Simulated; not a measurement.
Reactions of C2H5FO, SMILES `COCF`.

Program: an electronic-structure code. Geometries: PBE0-D4/def2-TZVP. ΔE: electronic, gas phase. CCSD(T)/CBS is the MP2 limit (def2-TZVPP, def2-QZVPP) plus CCSD(T) − MP2 in def2-TZVPP, frozen cores. This one scheme is used for every species. Functionals use def2-TZVPP. For Se outer-core shells are correlated without core-valence functions, which leaves a few kJ/mol of doubt a bond. Scalar relativity is left out up to krypton. One conformer a species, not always the lowest.

```tsv
reaction	ωB97X-V (kcal/mol)	r2SCAN-D4 (kcal/mol)	CCSD/CBS(def2) (kcal/mol)	PBE-D4 (kcal/mol)	CCSD(T)/CBS(def2) (kcal/mol)
`COCF` + H₂Se → `COC[SeH]` + H–F	0.8	-0.6	-2.5	-2.5	-3.6
`COCF` + `CCS` → `CCSC` + `OCF`	-7.9	-8.5	-8.8	-9.1	-9.2
`COCF` + CH₃NH₂ → `CNCOC` + H–F	-1.6	-1.6	-3.6	-2.5	-4.4
`COCF` + `OCCCF` → `FCCCOCF` + CH₃OH	-0.2	0.1	0.1	-0.2	-0.1
`COCF` + `CNBF` → `CN(C)BF` + `OCF`	-4.1	-4.4	-4.9	-4.8	-5.2
`COCF` + `[SiH3][SeH]` → `FC[Se][SiH3]` + CH₃OH	4.9	4.2	3.6	2.7	3.1
```

Largest T1 diagnostic: 0.012, for `CNBF`.

Wall times of runs on species here: PBE0-D4/def2-TZVP vibrational analysis (12 runs), 1.2 s to 2.6 min each. They ran on 2 to 4 threads of various AMD EPYC, Arm Neoverse and Intel Xeon processors (where recorded). Some shared hosts; development build.
